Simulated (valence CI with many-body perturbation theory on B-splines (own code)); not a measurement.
# Missing levels of Og84+

Computed by relativistic CI+MBPT: six valence electrons over a frozen Dirac-Fock core [Ar] 3d10, radial functions for each j: 9 s, 9 p, 8 d, 6 f, 3 g, 1 h, with the one-electron correlation potential Σ1, the two-electron term Σ2, the three-electron term Σ3, Breit, model QED; selected CI, second order for the rest, scaled by the run's own slope (own B-spline code, finite nucleus).

No measured spectrum was set against this ion. As an estimate, large intervals hold to a few tenths of a per cent, small ones and those within an open d or f shell to about a per cent. Among the levels kept, up to 700 cm⁻¹ of a level comes from second order outside the variational space, and about a tenth of that is noise between levels of different J, which matters for small intervals. The start configuration was taken from a lighter ion of the sequence.

```
                         Level  E (× 10³ cm⁻¹)
    (4s^2 4p1/2^2 4p3/2^2) J=2            0.00
    (4s^2 4p1/2^2 4p3/2^2) J=0          138.52
(4s^2 4p1/2^2 4p3/2 4d3/2) J=2          2611.8
(4s^2 4p1/2^2 4p3/2 4d3/2) J=0               ?
(4s^2 4p1/2^2 4p3/2 4d3/2) J=1          2676.5
(4s^2 4p1/2^2 4p3/2 4d3/2) J=3               ?
(4s^2 4p1/2^2 4p3/2 4d5/2) J=4          4387.0
(4s^2 4p1/2^2 4p3/2 4d5/2) J=2               ?
(4s^2 4p1/2^2 4p3/2 4d5/2) J=3          4618.3
(4s^2 4p1/2^2 4p3/2 4d5/2) J=1          4681.7
    (4s^2 4p1/2^2 4d3/2^2) J=2               ?
    (4s^2 4p1/2^2 4d3/2^2) J=0          5426.6
(4s^2 4p1/2^2 4d3/2 4d5/2) J=3          7097.6
(4s^2 4p1/2^2 4d3/2 4d5/2) J=4          7114.9
(4s^2 4p1/2^2 4d3/2 4d5/2) J=2          7165.7
(4s^2 4p1/2^2 4d3/2 4d5/2) J=1          7217.1
(4s^2 4p1/2^2 4p3/2 4f5/2) J=3               ?
(4s^2 4p1/2^2 4p3/2 4f5/2) J=2               ?
(4s^2 4p1/2^2 4p3/2 4f5/2) J=1          7382.2
(4s^2 4p1/2^2 4p3/2 4f5/2) J=4          7464.5
```

Levels are named by their leading jj configuration (3d3/2^4 stands for four electrons in 3d with j = 3/2), which in mixed levels can hold well under half, so a name can repeat and another be missing.

Task: The levels stand in rising order. What does the calculation give for the missing energies?

Result: (4s^2 4p1/2^2 4p3/2 4d3/2) J=0 2661.0; (4s^2 4p1/2^2 4p3/2 4d3/2) J=3 2677.8; (4s^2 4p1/2^2 4p3/2 4d5/2) J=2 4469.4; (4s^2 4p1/2^2 4d3/2^2) J=2 5276.0; (4s^2 4p1/2^2 4p3/2 4f5/2) J=3 7314.2; (4s^2 4p1/2^2 4p3/2 4f5/2) J=2 7359.0.

The run behind this needed 11 min of wall time on one thread of Intel Xeon at 2.3 GHz. The host was shared with other jobs.
